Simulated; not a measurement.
Md37+, 64 electrons, occupied as [Kr] 4d10 4f14 5s2 5p2.

Calculated with a radial shooting solver on a logarithmic mesh with Libxc functionals: Dirac Kohn-Sham, LB94 model potential, spin-unpolarised, spherical densities, finite nucleus; open shells fill j = l - 1/2 first; Fermi nuclear charge, rms radius 5.89 fm (estimated from 0.836 A^(1/3) + 0.57 fm).

Energy parts (eV):
part                   energy
kinetic            1247976.97
electron-nucleus  -2457641.13
Hartree             267453.09
(The LB94 potential has no energy functional, so no total or exchange-correlation energy is given.)

Orbitals (lengths in bohr, moments of r in powers of bohr; r(max) is where P^2 peaks):
orbital	occ.	eigenvalue (eV)	r(max)	<r^4>	<r>
1s1/2	2	-147466.1	0.006772	1.167e-07	0.01180
2s1/2	2	-29607.17	0.04177	0.00001498	0.04856
2p1/2	2	-28756.34	0.02882	8.231e-06	0.03866
2p3/2	4	-22550.10	0.03904	0.00001863	0.05020
3s1/2	2	-8598.052	0.1186	0.0005289	0.1270
3p1/2	2	-8194.139	0.1089	0.0004374	0.1184
3p3/2	4	-6725.236	0.1288	0.0007872	0.1388
3d3/2	4	-6083.795	0.09823	0.0004843	0.1190
3d5/2	6	-5802.865	0.1034	0.0005687	0.1248
4s1/2	2	-3159.541	0.2619	0.01000	0.2722
4p1/2	2	-2969.515	0.2565	0.009827	0.2684
4p3/2	4	-2561.705	0.2936	0.01623	0.3061
4d3/2	4	-2259.170	0.2795	0.01571	0.2980
4d5/2	6	-2185.929	0.2896	0.01783	0.3085
4f5/2	6	-1790.221	0.2386	0.01501	0.2870
4f7/2	8	-1769.023	0.2430	0.01590	0.2919
5s1/2	2	-1554.256	0.5124	0.1187	0.5152
5p1/2	2	-1469.317	0.5176	0.1268	0.5216
5p3/2	0	-1331.480	0.5767	0.1861	0.5757

The highest occupied level is 5p1/2 at -1469.3 eV. The density falls to 0.001 e/bohr^3 at r = 1.18 bohr. For comparison, the ionisation energy in NIST's Atomic Spectra Database is 1430 eV (theoretical). In exact Kohn-Sham theory the highest level is minus the ionisation energy, but local and semilocal functionals leave it too shallow, through self-interaction and a potential that decays too fast; potentials with the right tail come closer. The electron density at the nucleus is 1.331e+07 e/bohr^3.

Beside tabulated values, note that spin-unpolarised runs miss the spin-polarisation part of the exchange energy of open shells.

Timing: the run behind this took 0.16 s on one thread (processor not recorded).
